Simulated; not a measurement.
A set of 12 reactions (ligand exchange), with CCSD(T)/CBS values in kJ/mol:

```csv
reaction,ΔE
`F[CH2][GaH][SiH3]` + `N[SiH3]` → `[SiH3][NH][GaH][SiH3]` + `CF`,-100.9
`CC([SiH3])[SiH3]` + `[SiH3]C[AsH2]` → `[SiH3]C[AsH][SiH3]` + `CC[SiH3]`,-27.5
`N[Si](O)([SiH3])Cl` + `O[SiH3]` → `N[Si]([SiH3])(Cl)O[SiH3]` + H₂O,-24.9
`N/C(Cl)=N/[SiH3]` + `NC(Cl)=[Se]` → `[SiH3]NC(Cl)=[Se]` + `N=C(N)Cl`,3.1
`N[Si](O)([SiH3])Cl` + `O[SiH3]` → `N[Si](O)([SiH3])O[SiH3]` + HCl,-25.3
`C[Si](N)(N)Cl` + HCl → `C[Si](N)(Cl)Cl` + NH₃,-37.7
`NC1=C([SiH2]F)N1` + `C[SiH2]N` → `C[SiH2]N[SiH2]F` + `NC1=CN1`,-28.4
`C[B](C)[InH2]` + HCl → `C[B](Cl)[InH2]` + CH₄,-103.4
`F[CH2][GaH][SiH3]` + H₂S → `F[CH2][GaH][SH]` + SiH₄,-92.8
`O[SiH2]O[SiH2]O` + H–F → `O[SiH2]F` + `O[SiH2]O`,-24.1
`[OH][Ge]([OH])([F])[SiH3]` + `BCO` → `BCO[SiH3]` + `[OH][GeH]([OH])[F]`,-66.3
`[CH3][V]([CH3])(=[O])[OH]` + H–F → `[CH3][V]([CH3])(=[O])[F]` + H₂O,-43.5
```

Isolated molecules relaxed with PBE0-D4/def2-TZVP; ΔE leaves out vibrations. CCSD(T)/CBS is the MP2 limit (def2-TZVPP, def2-QZVPP) plus CCSD(T) − MP2 in def2-TZVPP, frozen cores. This one scheme is used for every species. DFT in def2-TZVPP. B3LYP here is the variant with VWN-RPA as its local correlation; programs differ in this. def2 core potentials past Kr. For As, Ga, Ge, In, Se, V outer-core shells are correlated without core-valence functions, which leaves a few kJ/mol of doubt a bond. Scalar relativity is left out up to krypton. Each species was taken in one conformer, which may not be the lowest. Close contacts that the SMILES don't draw, and that count in the energies: O···B 1.68 Å in `BCO`.

(1) Give the mean, mean absolute and largest difference (level minus CCSD(T)/CBS, kJ/mol) for: PBE-D4, r2SCAN-D4, PBE0-D4, B3LYP-D4, ωB97M-V, B2PLYP, PBE0, MP2/def2-TZVPP, SCS-MP2/def2-TZVPP, CCSD/def2-TZVPP, HF/def2-QZVPP, HF/CBS(def2), MP2/CBS(def2), CCSD/CBS(def2). (An estimate is asked.)

The largest T1 diagnostic in the set is 0.031, for `[CH3][V]([CH3])(=[O])[OH]` (customary mark 0.02).

CCSD(T)/CBS is a level of theory with its own doubt, and the functionals carry their triple-zeta basis error, so these figures describe this set and don't rank the functionals.

Results:

(1) The program gave:
```json
{"level": "PBE-D4", "mean": "5.2", "mean absolute": "8.9", "largest": "28.9"}
{"level": "r2SCAN-D4", "mean": "1.4", "mean absolute": "5.4", "largest": "-8.7"}
{"level": "PBE0-D4", "mean": "3.5", "mean absolute": "5.8", "largest": "15.4"}
{"level": "B3LYP-D4", "mean": "0.2", "mean absolute": "2.9", "largest": "7.3"}
{"level": "ωB97M-V", "mean": "1.3", "mean absolute": "3.4", "largest": "9.1"}
{"level": "B2PLYP", "mean": "-0.3", "mean absolute": "4.2", "largest": "-8.2"}
{"level": "PBE0", "mean": "3.9", "mean absolute": "8.0", "largest": "14.5"}
{"level": "MP2/def2-TZVPP", "mean": "-0.3", "mean absolute": "3.1", "largest": "8.8"}
{"level": "SCS-MP2/def2-TZVPP", "mean": "-1.6", "mean absolute": "3.2", "largest": "-10.6"}
{"level": "CCSD/def2-TZVPP", "mean": "-0.6", "mean absolute": "2.5", "largest": "-7.5"}
{"level": "HF/def2-QZVPP", "mean": "-7.0", "mean absolute": "10.0", "largest": "-57.9"}
{"level": "HF/CBS(def2)", "mean": "-7.1", "mean absolute": "10.1", "largest": "-58.3"}
{"level": "MP2/CBS(def2)", "mean": "-0.4", "mean absolute": "3.5", "largest": "8.5"}
{"level": "CCSD/CBS(def2)", "mean": "-0.7", "mean absolute": "1.7", "largest": "-8.1"}
```

Wall-clock times of runs on species here (2 to 15 atoms): PBE-D4/def2-TZVPP single point (41 runs), 0.2 to 5.5 s each on 2 to 4 threads, plus one NVIDIA H100 GPU for 2 of the runs; B3LYP-D4/def2-TZVPP single point (41 runs), 0.25 to 11 s each on 2 to 4 threads, plus one NVIDIA H100 GPU for 2 of the runs; B97M-V/def2-TZVPP single point (36 runs), 0.45 to 21 s each on 2 to 4 threads; wB97M-V/def2-TZVPP single point (41 runs), 0.55 s to 2.9 min each on 2 to 4 threads, plus one NVIDIA H100 GPU for 2 of the runs; PBE0-D4/def2-TZVP relaxation (41 runs), 0.6 to 98 s each on 2 to 4 threads, plus one NVIDIA H100 GPU for 3 of the runs; PBE0-D4/def2-TZVP vibrational analysis (36 runs), 0.8 s to 5.3 min each on 2 to 4 threads, plus one NVIDIA H100 GPU for one of the runs. They ran on various AMD EPYC, Arm Neoverse and Intel Xeon processors (where recorded). Some hosts and some GPUs were shared, so the times are rough. The program was a development build.
